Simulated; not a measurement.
All-electron atom: No17+ in [Hg] 5f5 (the NIST ground configuration).

Calculated with a radial shooting solver on a logarithmic mesh with Libxc functionals: non-relativistic Kohn-Sham, LDA (Slater exchange, Perdew-Wang correlation), spin-unpolarised, spherical densities, point nucleus; relativity is left out, which matters for an element this heavy.

Energy parts (Ry):
part                        energy
total                  -65381.0568
kinetic                 65366.2313
electron-nucleus      -152936.6457
Hartree                 23169.2651
exchange-correlation     -979.9074

Orbitals (lengths in bohr, moments of r in powers of bohr; r(max) is where P^2 peaks; r(90%) holds 90 % of the orbital's charge):
orbital  occ.  eigenvalue (Ry)       <r^4>  r(90%)      <r>    r(max)
1s          2        -9169.550   2.164e-07  0.0263  0.01482  0.009845
2s          2        -1645.740  0.00003329  0.0945  0.06178   0.05311
2p          6        -1598.962  0.00002049  0.0838  0.05202   0.04104
3s          2        -448.2471    0.001035   0.222   0.1526    0.1426
3p          6        -424.7699   0.0008878   0.214   0.1443    0.1333
3d         10        -380.7523   0.0005538   0.191   0.1245    0.1034
4s          2        -137.8827     0.01847   0.453   0.3194    0.3067
4p          6        -126.6325     0.01854   0.455   0.3170    0.3024
4d         10        -105.5128     0.01814   0.454   0.3095    0.2885
4f         14        -75.95629     0.01582   0.441   0.2894    0.2392
5s          2        -49.49860      0.2651   0.879   0.6281    0.6079
5p          6        -44.73668      0.2998   0.908   0.6447    0.6197
5d         10        -36.13956      0.3953   0.977   0.6835    0.6455
5f          5        -25.28976      0.6943    1.13   0.7711    0.6996
6s          2        -23.57856       2.954    1.60    1.162     1.150
6p          0        -21.64561       3.523    1.67    1.212     1.198
7s          0        -13.97270       19.90    2.56    1.878     1.946

The highest occupied level is 6s at -320.80 eV. Virial ratio -V/T = 2.00023.

The run behind this took 0.13 s of wall time on one thread (processor not recorded).
